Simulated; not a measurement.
Calculated with an electronic-structure code (gas phase, PBE0-D4/def2-TZVP geometries, no zero-point term in ΔE). CBS: MP2 limit from def2 TZ/QZ plus the TZ coupled-cluster correction, frozen cores. DFT in def2-TZVPP. For Br, Ga outer-core shells are correlated without core-valence functions, which leaves a few kJ/mol of doubt a bond. Scalar relativity is left out up to krypton. Each species was taken in one conformer, which may not be the lowest.

Reaction (formal exchange of groups at a Ga–Zn bond): `[F][GaH][ZnH]` + `C=CBr` → `C=[CH][GaH][F]` + `[ZnH][Br]`

CCSD(T)/CBS gives -170.6 kJ/mol.

**Question.** Another level gave -141.2 kJ/mol. Which?
A. CCSD(T)/def2-TZVPP
B. B97M-V/def2-TZVPP
C. PBE/def2-TZVPP
D. r2SCAN/def2-TZVPP

**Answer.** C. PBE -141.2, B97M-V -156.3, CCSD(T)/def2-TZVPP -166.4, r2SCAN -161.5 kJ/mol.

Largest T1 diagnostic among the species: 0.016.

From r2SCAN to r2SCAN0 (25 % exact exchange), in def2-TZVPP and without D4, ΔE moves by −7.3 kJ/mol. At CCSD(T), def2-SVP lies +3.9 kJ/mol from the extrapolated value and def2-TZVPP +4.2 kJ/mol.

Wall times of runs on species here (3 to 8 atoms): PBE0-D4/def2-TZVPP single point (4 runs), 1.1 to 2.8 s each; PBE0-D4/def2-TZVP vibrational analysis (3 runs), 29 to 62 s each. They ran on 2 to 4 threads of Arm Neoverse V2 (where recorded). Some hosts were shared, so the times are rough. The program was a development build.
